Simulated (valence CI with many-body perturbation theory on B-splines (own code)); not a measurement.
**Basis-set convergence for Rn54+**

Calculated by relativistic CI+MBPT: four valence electrons over a frozen Dirac-Fock core [Ar] 3d10, a basis of 9 s, 9 p, 8 d, 6 f, 3 g, 1 h functions for each j, with the one-electron correlation potential Σ1 (screened to all orders), the two-electron term Σ2, the three-electron term Σ3, Breit, model QED; selected single and double excitations, second order for the rest, scaled by the run's own slope (own B-spline code, finite nucleus).

The last digits are not significant, and no measured levels were compared; by estimate large intervals hold to a few tenths of a per cent, small ones and those within an open d or f shell to about a per cent.

The reference run has the lowest level (4s^2 4p1/2^2) J=0 and an ionisation energy of 3435.05 eV. Its largest variational space holds 19999 state functions.

Levels are named by their leading jj configuration (3d3/2^4 stands for four electrons in 3d with j = 3/2), which in mixed levels can hold well under half, so a name can repeat and another be missing.

Changed runs:
A. basis 6 s, 6 p, 5 d, 3 f, 1 g
B. basis 5 s, 5 p, 4 d, 2 f

Excitation energies of the reference run in cm⁻¹, and shifts in cm⁻¹:

```
                 Level  Reference       A      B
(4s^2 4p1/2 4p3/2) J=1    1696420    -148   -509
(4s^2 4p1/2 4p3/2) J=2    1739080     -30    -32
(4s 4p1/2^2 4p3/2) J=2    2735050    -152   -464
(4s 4p1/2^2 4p3/2) J=1    2880970     -15   +109
(4s^2 4p1/2 4d3/2) J=2    3277150     -22   +232
(4s^2 4p1/2 4d3/2) J=1    3466550    +277  +1561
    (4s^2 4p3/2^2) J=2    3468370    -147   -412
    (4s^2 4p3/2^2) J=0    3560470     -15    +91
(4s^2 4p1/2 4d5/2) J=2    3734830    +4.6   +414
(4s^2 4p1/2 4d5/2) J=3    3744060    +131   +968
(4s 4p1/2^2 4d3/2) J=1    4327850     -67   +189
(4s 4p1/2^2 4d3/2) J=2    4366240     +35   +613
Ionisation energy (eV)    3435.05  -0.046  -0.16
```

Run times: 3 timed runs behind this took 19 to 40 s of wall time each, on one thread of Intel Xeon 6975P-C (Granite Rapids). The hosts were shared, so the times are rough.
